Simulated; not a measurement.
Values are calculated unless marked as measured or tabulated.
Md, 101 electrons, occupied as [Rn] 5f13 7s2 (the NIST ground configuration). Level of theory: scalar-relativistic Kohn-Sham, PBEsol, spin-polarised, spherical densities, finite nucleus; open shells are filled with parallel spins first (spin-orbit coupling, left out, can overturn this in heavy ions); Fermi nuclear charge, rms radius 5.89 fm (estimated from 0.836 A^(1/3) + 0.57 fm) (a radial shooting solver on a logarithmic mesh with Libxc functionals).

Normalised radial functions P(r) = r R(r), r in bohr:

r	7s up	7s down
0.0004964	0.0168	0.0167
0.0008021	0.0225	0.0223
0.001307	0.0293	0.0291
0.002112	0.0361	0.0359
0.003413	0.0410	0.0407
0.00556	0.0391	0.0389
0.008985	0.0237	0.0235
0.01452	-0.0102	-0.0101
0.02365	-0.0513	-0.0509
0.03823	-0.0519	-0.0515
0.06178	0.0277	0.0275
0.1006	0.0811	0.0806
0.1626	-0.0574	-0.0571
0.2628	-0.0731	-0.0726
0.4282	0.1600	0.1590
0.692	-0.0745	-0.0740
1.118	-0.2296	-0.2289
1.822	0.2407	0.2369
2.944	0.5725	0.5702
4.758	0.4172	0.4192
7.751	0.1151	0.1168
12.53	0.0097	0.0100

7s up: eigenvalue -4.122 eV, 6 radial nodes at r = 0.0129, 0.0542, 0.140, 0.304, 0.634, 1.48 bohr, <r> = 3.78 bohr, 90 % of the charge inside 5.63 bohr. 7s down: eigenvalue -4.085 eV, 6 radial nodes at r = 0.0129, 0.0542, 0.140, 0.304, 0.634, 1.48 bohr, <r> = 3.80 bohr, 90 % of the charge inside 5.66 bohr.

Timing: the calculation behind this took 0.44 s of wall time on one thread (processor not recorded).
